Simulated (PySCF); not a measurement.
**$^{33}$S chemical shifts**

[PySCF: shielding tensors at PBE0/pcSseg-1 (GIAO); coordinates at the GFN2-xTB level; no relativistic terms; in vacuum; one computed conformer; averaged over atoms made equivalent by symmetry, fast rotation or ring inversion]

Shieldings were converted by a linear fit to measured shifts: $^{33}$S: δ = 158.28 − 0.937σ (rms 33.3 ppm, 20 shifts vs sulfate, solution or neat liquid). Occasional misses reach two or three times the rms, and more in compound classes unlike the fitted ones.

Q: Give the $^{33}$S shifts of `CS(=O)(=O)c1ccccc1`.

A: 
```
          compound     environment  δ (ppm)
CS(=O)(=O)c1ccccc1  sulfone sulfur      -42
```

Q: Match the shifts 392, -66, -169, -255, -301 ppm to `C[C@@H]1CC(F)=CS1`, `O=c1ccsc(Cl)c1F`, `CO/C=P\c1cccs1`, `Fc1occc(=S)c1Cl`, `C#Cc1ccc(SC)o1`.

A: 392: Fc1occc(=S)c1Cl (sulfur bonded to C); -66: CO/C=P\c1cccs1 (aromatic ring sulfur); -169: O=c1ccsc(Cl)c1F (ring sulfur); -255: C[C@@H]1CC(F)=CS1 (sulfide sulfur); -301: C#Cc1ccc(SC)o1 (sulfide sulfur).

Timing: 6 timed runs behind this (PBE0/pcSseg-1 NMR shielding; inputs of 11 to 18 atoms) took 26 to 65 s of wall time each (median 36 s), on one thread of Arm Neoverse V2 or Intel Xeon at 2.7 GHz (where recorded). Some hosts were shared with other jobs, which can slow a run.
